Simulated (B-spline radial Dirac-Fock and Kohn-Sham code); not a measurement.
X-ray lines that fill the M5 vacancy in Cf³⁺

System: Cf³⁺, [Rn] 5f8 7p1 (an excited configuration).

Input of the calculation (task.json; shells as n, l, electrons):

```json
{"items": [{
  "Z": 98,
  "q": 3,
  "cfg": [[1, 0, 2], [2, 0, 2], [2, 1, 6], [3, 0, 2], [3, 1, 6], [3, 2, 10], [4, 0, 2], [4, 1, 6], [4, 2, 10], [4, 3, 14], [5, 0, 2], [5, 1, 6], [5, 2, 10], [5, 3, 8], [6, 0, 2], [6, 1, 6], [7, 1, 1]],
  "A": 251,
  "rrms": 5.8435,
  "do": ["binding", "quiet", "decay"],
  "holes": ["K", "L1", "L2", "L3", "M1", "M2", "M3", "M4", "M5", "N1", "N2", "N3", "N4", "N5", "N6", "N7"]
}]}
```

Run with: `python xray_run.py task.json out`

Model: independent-particle radiative and Coulomb Auger rates from relativistic LDA hole-state orbitals, with Dirac-Fock energies. Program: a radial atomic solver.

| line | multipole | energy (eV) | rate (s⁻¹) | share (%) |
| --- | --- | --- | --- | --- |
| Mζ1 | E1 | 2952.5 | 9.87e+12 | 2.56 |
| Mα2 | E1 | 3711.3 | 1.70e+13 | 4.40 |
| Mα1 | E1 | 3727.1 | 3.33e+14 | 86.3 |
| M5-O3 | E1 | 3991.2 | 2.42e+12 | 0.627 |
| M5-P3 | E1 | 4237.8 | 4.27e+11 | 0.111 |
| M5-O6 | E1 | 4250.0 | 1.12e+12 | 0.289 |
| M5-O7 | E1 | 4251.8 | 2.18e+13 | 5.65 |

The listed lines hold 100.0 % of the radiative rate. The radiative width is 0.254 eV in the length form and 0.255 eV in the velocity form; the two differ because the transition energies are not eigenvalue differences of the potential that gave the orbitals.
